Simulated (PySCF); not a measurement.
Metal series [M(H2O)6]3+, each in one or more spin states. Gas-phase values, no solvent. One relaxed conformer stands for each flexible species; it need not be the lowest. Multiplicities are imposed; where one is given, others were not computed.

Method: B3LYP-D3(BJ)/def2-TZVP // r2SCAN-D4/def2-SVP run with PySCF. B3LYP has the VWN-RPA correlation part, as in Gaussian. 

| species | mean distance from the central atom to its bonded neighbours (Å) | coordination number | HOMO–LUMO gap (eV) | charge on the central atom (Mulliken) (e) |
|---|---|---|---|---|
| M = Sc, multiplicity 1 | 2.130 | 6 | ___ | 1.62 |
| M = Rh, multiplicity 1 ([Rh(H2O)6]3+) | 2.046 | 6 | 5.14 | ___ |
| M = Ir, multiplicity 1 ([Ir(H2O)6]3+) | 2.072 | 6 | ___ | 1.08 |

Task: Fill in the missing entries.

Result: 
- M = Sc, multiplicity 1, HOMO–LUMO gap (eV): 7.97
- M = Rh, multiplicity 1 ([Rh(H2O)6]3+), charge on the central atom (Mulliken) (e): 0.90
- M = Ir, multiplicity 1 ([Ir(H2O)6]3+), HOMO–LUMO gap (eV): 5.50
